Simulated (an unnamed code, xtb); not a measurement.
## Ligand exchange: GaH(CH3)(NH2) + C3H6S → GaH(CH3)(SH) + C3H7N

Species: GaH(CH3)(NH2), singlet; C3H6S `C=CCS`, singlet; GaH(CH3)(SH), singlet; C3H7N (allylamine) `C=CCN`, singlet. The partners trade NH2 for SH: Ga–NH2 and C–SH bonds give way to Ga–SH and C–NH2.

Shapes, held fixed at every level: PBE0-D4/def2-TZVP. Flexible molecules stand in one conformer, not always the lowest. Programs: unnamed code, xtb 6.7.1. The zero-point and thermal change to 298 K, harmonic and unscaled (PBE0-D4/def2-TZVP), is +4.5 kJ/mol.

```csv
level,kind,ΔH(298 K) (kJ/mol),less CCSD(T)/def2-TZVPP
GFN0-xTB,semi-empirical,-148.7,-129.9
SPW92/def2-TZVPP,LDA,-19.4,-0.6
PBE-D4/def2-TZVPP,GGA,-21.4,-2.6
BHLYP-D4/def2-TZVPP,global hybrid,-24.3,-5.5
r2SCAN0-D4/def2-TZVPP,global hybrid,-23.9,-5.1
wB97X-V/def2-TZVPP,range-separated hybrid,-20.7,-1.9
CCSD(T)/def2-SVP,coupled cluster or CI,-27.5,-8.7
CCSD/def2-SVP,coupled cluster or CI,-28.8,-10.0
CCSD(T)/def2-TZVPP,coupled cluster or CI,-18.8,0.0
```

The highest level, CCSD(T)/def2-TZVPP, gives ΔH(298 K) = -18.8 kJ/mol; the levels span -148.7 to -18.8. GFN0-xTB strays far from the other rows. The column of differences is taken from that level and isn't an error. No measured value is set beside it here. Relativity is left out for Ga. Outer-core shells of Ga are correlated, in sets that cover them unevenly.

The unnamed code was a development build.
